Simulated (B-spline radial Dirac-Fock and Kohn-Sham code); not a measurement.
## Total and shell-resolved photoionisation of Rn⁶⁺

System: Rn⁶⁺ in the configuration [Xe] 4f14 5d10 6s2.

Model: independent-particle photoionisation in a Dirac-Hartree-Slater potential with a Latter tail, all multipoles, thresholds from Dirac-Fock ΔSCF. Program: an atomic code on a B-spline grid.

Computed thresholds (eV): K 98474.0, L1 18136.5, L2 17411.6, L3 14692.7, M1 4564.1, M2 4238.7, M3 3617.7, M4 3095.7, M5 2967.7, N1 1179.2, N2 1035.3, N3 878.0, N4 645.6, N5 616.3, N6 310.5, N7 303.7, O1 295.2, O2 240.9, O3 208.2, O4 127.1, O5 122.6, P1 88.23.

| photon energy (eV) | total (b) | K (%) | L (%) | M (%) | N (%) | O (%) | P (%) |
| --- | --- | --- | --- | --- | --- | --- | --- |
| 100 | 53130 | – | – | – | – | – | 100.0 |
| 150 | 1.046e+06 | – | – | – | – | 95.4 | 4.6 |
| 1253.6 | 1.438e+06 | – | – | – | 91.2 | 8.7 | 0.2 |
| 2920 | 237300 | – | – | – | 87.6 | 12.2 | 0.3 |
| 2984.4 | 578700 | – | – | 61.0 | 34.1 | 4.8 | 0.1 |
| 3660 | 580200 | – | – | 75.7 | 21.1 | 3.2 | 0.1 |
| 4000 | 465800 | – | – | 75.3 | 21.3 | 3.3 | 0.1 |
| 10000 | 52800 | – | – | 77.0 | 19.3 | 3.6 | 0.1 |
| 10100 | 51470 | – | – | 76.9 | 19.3 | 3.6 | 0.1 |
| 15000 | 45140 | – | 59.2 | 31.3 | 7.9 | 1.6 | 0.1 |
| 33900 | 8687 | – | 75.6 | 18.6 | 4.8 | 1.0 | 0.1 |
| 59318.2 | 1935 | – | 75.9 | 18.3 | 4.7 | 1.0 | 0.1 |
| 100000 | 2091 | 77.7 | 16.9 | 4.0 | 1.0 | 0.2 | 0.0 |
| 124000 | 1205 | 78.6 | 16.3 | 3.9 | 1.0 | 0.2 | 0.0 |
